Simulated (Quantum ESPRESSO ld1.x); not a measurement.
Species: Pa V. Configuration: [Rn] 5f1. All-electron calculation, Dirac Kohn-Sham, PBE, spin-unpolarised, spherical densities, point nucleus; open shells fill j = l - 1/2 first. Program: ld1.x of Quantum ESPRESSO 7.5.

X-ray form factor f0, the Fourier transform of the density (f0(0) = 87):

sin(theta)/lambda (1/angstrom)  f0 (electrons)
0.05                                    86.141
0.1                                     83.733
0.15                                    80.210
0.2                                     76.103
0.25                                    71.876
0.3                                     67.834
0.4                                     60.735
0.5                                     54.831
0.6                                     49.745
0.8                                     41.350
1                                       34.926
1.25                                    28.759
1.5                                     23.908
2                                       17.448

Timing: the calculation behind this took 1.4 s on one thread of Intel Xeon at 2.6 GHz. The host was shared with other jobs.
